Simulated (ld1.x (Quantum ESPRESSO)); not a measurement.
## Lr (Z = 103): RRKJ pseudisation with BP86, scalar-relativistic reference atom.

```json
{"Element": "Lr", "Generator": "ld1.x (Quantum ESPRESSO) 7.5", "Type": "norm-conserving RRKJ (Kleinman–Bylander form)", "Functional": "BP86", "Relativity": "scalar-relativistic", "Frozen core": "[Xe] 4f14 5d10 5f14", "Valence charge": "11", "Reference configuration": "6s2 6p6 6d1 7s1 7p1", "Partial waves": "6p (bound): rc 2.55 bohr; 6d (bound): rc 3.75 bohr; 6f channel at 0.05 Ry: rc 4.05 bohr; 6s (bound): rc 1.95 bohr", "Local potential": "the s channel", "Core correction": "none"}
```

Occupied shells without a wave of their own: 7p, 7s. They enter only through the test configuration that unscreens the potential.

All-electron outer shells of the reference configuration (BP86, scalar-relativistic, ld1.x):

```json
{"shell": "5d", "level (eV)": "-159.89", "outermost node (bohr)": "0.36", "outermost maximum (bohr)": "0.64"}
{"shell": "6s", "level (eV)": "-72.94", "outermost node (bohr)": "0.62", "outermost maximum (bohr)": "1.07"}
{"shell": "6p", "level (eV)": "-31.70", "outermost node (bohr)": "0.72", "outermost maximum (bohr)": "1.32"}
{"shell": "5f", "level (eV)": "-13.59", "outermost node (bohr)": "0.35", "outermost maximum (bohr)": "0.76"}
{"shell": "7s", "level (eV)": "-6.48", "outermost node (bohr)": "1.40", "outermost maximum (bohr)": "2.83"}
{"shell": "6d", "level (eV)": "-2.74", "outermost node (bohr)": "0.86", "outermost maximum (bohr)": "2.07"}
{"shell": "7p", "level (eV)": "-1.98", "outermost node (bohr)": "1.85", "outermost maximum (bohr)": "4.38"}
```

What the tests gave:

```
Ghost test               : no extra level below or beside the all-electron valence levels (p, d, f, s tested) (spherical-Bessel basis up to 400 Ry, 20 bohr box)
Largest excitation error : -4204 meV (all-electron minus pseudo) for 6s2 6p6 6d1 7s0 7p0, out of 7 test configurations
```

The potential misses its own reference levels by up to 2.8 eV, so it is not fit for use.

Generation and tests took about 5.3 s on one core of a shared server CPU.
